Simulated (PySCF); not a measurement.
yttrium atom (Y), doublet (core potentials on Y); PySCF with CAMB3LYP/def2-TZVP.

Starting point, a job that works:

Here is a job for PySCF.
```python
from pyscf import gto, scf, dft

mol = gto.Mole()
mol.atom = '''
    Y     0.000000    0.000000    0.000000
'''
mol.basis = 'def2-tzvp'
mol.ecp = {'Y': 'def2-tzvp'}
mol.charge = 0
mol.spin = 1
mol.verbose = 4
mol.build()

mf = dft.UKS(mol)
mf.xc = 'camb3lyp'
mf.kernel()
```

It converges to -38.18350 Eh.

Edit:
```diff
 mol.basis = 'def2-tzvp'
-mol.ecp = {'Y': 'def2-tzvp'}
 mol.charge = 0
```

**Question.** Predict the outcome of the edited job.

**Answer.** The core potential that belongs to the basis was left out. The run doesn't converge: `SCF not converged.`.

Edit:
```diff
 mf = dft.UKS(mol)
-mf.xc = 'camb3lyp'
+mf.xc = 'cam3lyp'
 mf.kernel()
```

**Question.** What happens when this is run?

**Answer.** The functional is misspelt as cam3lyp. The program stops before any SCF cycle: `KeyError: "LibXCFunctional: name 'CAM3LYP' not found."`.

Edit:
```diff
 mol.charge = 0
-mol.spin = 1
+mol.spin = 3
 mol.build()
```

**Question.** What happens when this is run?

**Answer.** The spin was typed as 3, another state of the same parity. The run ends without an error, but with the wrong result: -38.13936 Eh against -38.18350 Eh for the correct input (27.70 kcal/mol). Signs: electrons (alpha, beta) 7, 4 in place of 6, 5; <S^2> 3.75 in place of 0.78.

Edit:
```diff
 mf.xc = 'camb3lyp'
+mf.max_cycles = 200
+mf.conv_tol = 1e-2
 mf.kernel()
```

**Question.** Predict the outcome of the edited job.

**Answer.** mf.max_cycles is no attribute (max_cycle is), and conv_tol is loose. The run ends without an error, but with the wrong result: -38.18329 Eh against -38.18350 Eh for the correct input (0.131 kcal/mol). Signs: <S^2> 0.76 in place of 0.78.
